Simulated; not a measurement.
## One elementary step

Start structure (CH3F3OSi, singlet), relaxed at PBE0-D4/def2-TZVP:

```
9
angstrom
Si -1.3007 -0.0304 -0.0099
O 0.1263 -0.5124 0.5187
C 1.3948 -0.0477 0.0912
H 1.5017 1.0238 0.2782
F -2.4065 -0.8226 0.7656
F -1.4832 -0.2900 -1.5511
F -1.5297 1.5096 0.2184
H 2.1520 -0.5839 0.6620
H 1.5453 -0.2464 -0.9729
```

The step: CH₃F₃OSi ([CH3][O][Si]([F])([F])[F]) → SiHF₃ ([F][SiH]([F])[F]) + CH₂O ([CH2][O]); bonds formed: Si1–H4; bonds broken: Si1–O2, C3–H4. Computed with an electronic-structure code (basis: def2-TZVPP and def2-QZVPP); correlated methods freeze the cores. Extrapolation: Hartree–Fock as exp(−7.88 √X), correlation as X^−2.97. Energies below are by CCSD(T) at an estimated basis limit (MP2 extrapolated from triple and quadruple zeta, plus CCSD(T) − MP2 in triple zeta).

(1) What are the electronic barrier and the energy of the step, from the start structure to the end structure? (Judge from chemistry; the value comes from the calculation.)

The T1 diagnostic stays at or below 0.016.

Answers

(1) Computed: Barrier 3.757 eV; step energy 2.078 eV (uphill); reverse barrier, their difference, 1.679 eV. Barrier and step energy count from the start structure, the reverse barrier from the end structure.

The saddle point: One imaginary mode of 479i cm⁻¹.
| pair | start (Å) | saddle (Å) | end (Å) |
| --- | --- | --- | --- |
| Si1–H4 | 3.01 | 1.56 | 1.46 |
| Si1–O2 | 1.60 | 2.02 | 2.84 |
| C3–H4 | 1.09 | 1.62 | 3.71 |

Zero-point energy (harmonic, PBE0-D4): ZPE is 1.428 eV at the start and 1.284 eV at the saddle, so the barrier goes from 3.757 to 3.613 eV.

Labels in which every atom is bracketed show which atoms are joined, not bond orders.

For scale, one of the runs: CCSD(T)/def2-TZVPP, 239 basis functions, launched by `dft run in.yaml --threads 8 --pin off --events-out ev --progress --plain --max-ram 19148MiB`. The run took 89 s on 8 CPU threads of an Intel Xeon Platinum 8488C (shared host), with 5.1 GiB of host memory at its peak.
